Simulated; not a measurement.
Task: Charge is removed step by step from the 6d5/2 level of neutral flerovium, starting from [Rn] 5f14 6d(3/2: 4, 5/2: 6) 7s2 7p2. All-electron calculation, Dirac Kohn-Sham, LDA (Slater exchange, Perdew-Wang correlation), spin-unpolarised, spherical densities, finite nucleus; open shells fill j = l - 1/2 first; Fermi nuclear charge, rms radius 6.1 fm (estimated from 0.836 A^(1/3) + 0.57 fm). Program: a radial shooting solver on a logarithmic mesh with Libxc functionals. At the starting occupation the eigenvalue is -12.983 eV. Estimate the energy to remove one whole electron from this level, the eigenvalue at the end, and how far E(n) bends from a straight line.

Result: Delta-SCF 18.311 eV; final eigenvalue -23.867 eV; the deviation from the straight line is -1.362 eV at 0.5 electron removed, the largest on the grid computed. Slater's transition state (half an electron removed) gives 18.255 eV. Integrating minus the eigenvalue over the occupation (Janak's theorem) gives 18.311 eV. The mean slope of the eigenvalue, de/dn, is 10.9 eV per electron.

Cost: 9 timed runs behind this took 0.22 to 0.24 s of wall time each (median 0.23 s), on one thread (processor not recorded).
